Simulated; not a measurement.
## Molecular dynamics of CH5BFN

Input file:

```yaml
crystal:
  periodic: [false, false, false]
  atoms:
    - { symbol: B, position_ang: [-0.100014, 0.134435, 0.01033] }
    - { symbol: C, position_ang: [-0.032631, -0.070327, 1.568869] }
    - { symbol: H, position_ang: [-0.985937, -0.370815, 2.015222] }
    - { symbol: H, position_ang: [0.714989, -0.831333, 1.824339] }
    - { symbol: H, position_ang: [0.293553, 0.85395, 2.062062] }
    - { symbol: F, position_ang: [1.021556, 0.480627, -0.652567] }
    - { symbol: "N", position_ang: [-1.268558, -0.024029, -0.745929] }
    - { symbol: H, position_ang: [-2.15285, -0.283552, -0.340088] }
    - { symbol: H, position_ang: [-1.291909, 0.111043, -1.745738] }
basis:
  gaussian: { orbitals: "6-31G*" }
hamiltonian:
  xc: pbe0
md:
  timestep: 1.0
  n_steps: 250
  ensemble: nvt_langevin
  temperature: 700.0
  initial_velocities: maxwell_boltzmann
  seed: 999089
  friction: 0.005
```

Command:

```bash
$ dft run input.yaml --threads 1 --pin off --max-ram 2048MiB --backend cpu --events-out ev --progress --plain --runs-dir out
```

It starts from a relaxed structure.

Output, in part (one step line in 9, the closing report, with atoms numbered from 0):

```
md step     0: t =     0.00 fs  T =   622.2 K  F+E_penalty+E_count = -5998.10475345 eV  E_kin = 0.723856 eV  (23 SCF iters)
md step     9: t =     9.00 fs  T =   215.8 K  F+E_penalty+E_count = -5997.65576379 eV  E_kin = 0.251046 eV  (23 SCF iters)
md step    18: t =    18.00 fs  T =   332.3 K  F+E_penalty+E_count = -5997.74795710 eV  E_kin = 0.386617 eV  (24 SCF iters)
md step    27: t =    27.00 fs  T =   325.8 K  F+E_penalty+E_count = -5997.72971520 eV  E_kin = 0.378969 eV  (24 SCF iters)
md step    36: t =    36.00 fs  T =   457.3 K  F+E_penalty+E_count = -5997.87264738 eV  E_kin = 0.531989 eV  (24 SCF iters)
md step    45: t =    45.00 fs  T =   381.5 K  F+E_penalty+E_count = -5997.78936890 eV  E_kin = 0.443845 eV  (24 SCF iters)
md step    54: t =    54.00 fs  T =   418.2 K  F+E_penalty+E_count = -5997.69128414 eV  E_kin = 0.486500 eV  (24 SCF iters)
md step    63: t =    63.00 fs  T =   409.6 K  F+E_penalty+E_count = -5997.73062021 eV  E_kin = 0.476533 eV  (24 SCF iters)
md step    72: t =    72.00 fs  T =   377.0 K  F+E_penalty+E_count = -5997.67333761 eV  E_kin = 0.438582 eV  (24 SCF iters)
md step    81: t =    81.00 fs  T =   544.3 K  F+E_penalty+E_count = -5997.77299244 eV  E_kin = 0.633169 eV  (24 SCF iters)
md step    90: t =    90.00 fs  T =   365.2 K  F+E_penalty+E_count = -5997.57253811 eV  E_kin = 0.424796 eV  (24 SCF iters)
md step    99: t =    99.00 fs  T =   547.2 K  F+E_penalty+E_count = -5997.72785708 eV  E_kin = 0.636637 eV  (24 SCF iters)
md step   108: t =   108.00 fs  T =   578.1 K  F+E_penalty+E_count = -5997.78289226 eV  E_kin = 0.672516 eV  (23 SCF iters)
md step   117: t =   117.00 fs  T =   518.0 K  F+E_penalty+E_count = -5997.70029753 eV  E_kin = 0.602605 eV  (24 SCF iters)
md step   126: t =   126.00 fs  T =   420.8 K  F+E_penalty+E_count = -5997.49931715 eV  E_kin = 0.489563 eV  (24 SCF iters)
md step   135: t =   135.00 fs  T =   490.2 K  F+E_penalty+E_count = -5997.60445383 eV  E_kin = 0.570230 eV  (24 SCF iters)
md step   144: t =   144.00 fs  T =   534.9 K  F+E_penalty+E_count = -5997.59657365 eV  E_kin = 0.622244 eV  (24 SCF iters)
md step   153: t =   153.00 fs  T =   378.6 K  F+E_penalty+E_count = -5997.47714234 eV  E_kin = 0.440421 eV  (24 SCF iters)
md step   162: t =   162.00 fs  T =   532.4 K  F+E_penalty+E_count = -5997.56731253 eV  E_kin = 0.619324 eV  (25 SCF iters)
md step   171: t =   171.00 fs  T =   573.0 K  F+E_penalty+E_count = -5997.61501069 eV  E_kin = 0.666580 eV  (24 SCF iters)
md step   180: t =   180.00 fs  T =   581.1 K  F+E_penalty+E_count = -5997.56181688 eV  E_kin = 0.676073 eV  (24 SCF iters)
md step   189: t =   189.00 fs  T =   572.2 K  F+E_penalty+E_count = -5997.46740571 eV  E_kin = 0.665715 eV  (24 SCF iters)
md step   198: t =   198.00 fs  T =   801.3 K  F+E_penalty+E_count = -5997.64087157 eV  E_kin = 0.932216 eV  (24 SCF iters)
md step   207: t =   207.00 fs  T =   504.3 K  F+E_penalty+E_count = -5997.39504139 eV  E_kin = 0.586636 eV  (24 SCF iters)
md step   216: t =   216.00 fs  T =   545.1 K  F+E_penalty+E_count = -5997.39917850 eV  E_kin = 0.634154 eV  (24 SCF iters)
md step   225: t =   225.00 fs  T =   751.3 K  F+E_penalty+E_count = -5997.67878546 eV  E_kin = 0.874053 eV  (24 SCF iters)
md step   234: t =   234.00 fs  T =   719.4 K  F+E_penalty+E_count = -5997.50427396 eV  E_kin = 0.836947 eV  (24 SCF iters)
md step   243: t =   243.00 fs  T =   699.0 K  F+E_penalty+E_count = -5997.45906493 eV  E_kin = 0.813123 eV  (24 SCF iters)
md step   250: t =   250.00 fs  T =   719.5 K  F+E_penalty+E_count = -5997.42575192 eV  E_kin = 0.837013 eV  (24 SCF iters)
Total energy: -5997.42576783 eV, -220.4013317666 hartree
Atom 0 at    -0.623517    -0.055266    -0.306950 Å, force     0.878875    -1.193537    -0.222615 eV/Å
Atom 1 at    -1.047709    -1.303922     0.623335 Å, force     2.201724    -0.590219     1.164462 eV/Å
Atom 2 at    -2.028085    -1.714859     0.824669 Å, force    -0.573224     0.103894    -0.566027 eV/Å
Atom 3 at    -0.292228    -2.203871     0.543004 Å, force    -1.526443     1.670688    -0.482636 eV/Å
Atom 4 at    -0.752015    -0.933468     1.634672 Å, force    -0.171908     0.052614    -0.223820 eV/Å
Atom 5 at     0.488650    -0.291569    -1.009502 Å, force     0.606840    -0.050357    -0.321717 eV/Å
Atom 6 at    -1.090754     1.259583    -0.316983 Å, force    -2.066168     1.136716    -0.225775 eV/Å
Atom 7 at    -2.088716     1.297036    -0.136232 Å, force     0.060969     0.201610     0.553084 eV/Å
Atom 8 at    -0.885744     2.087151    -0.902817 Å, force     0.589335    -1.331409     0.325043 eV/Å
Dipole moment:    -0.390749     0.268064     0.037639 e Å
```

All steps were run. The mean temperature of the second half is 15 % below the set value. A run of 0.25 ps of so small a system gives no equilibrium averages.

The same pairs are bonded in the first frame and the last. Pairs count as bonded within 1.25 times the sum of covalent radii (0.12 Å more for H–H).

Last frame:

```xyz
9
Properties=species:S:1:pos:R:3
B -0.624 -0.055 -0.307
C -1.048 -1.304 0.623
H -2.028 -1.715 0.825
H -0.292 -2.204 0.543
H -0.752 -0.933 1.635
F 0.489 -0.292 -1.010
N -1.091 1.260 -0.317
H -2.089 1.297 -0.136
H -0.886 2.087 -0.903
```

Time of the run: 8 min on 1 thread of Arm Neoverse V2, on a shared host, peak memory 0.12 GiB.
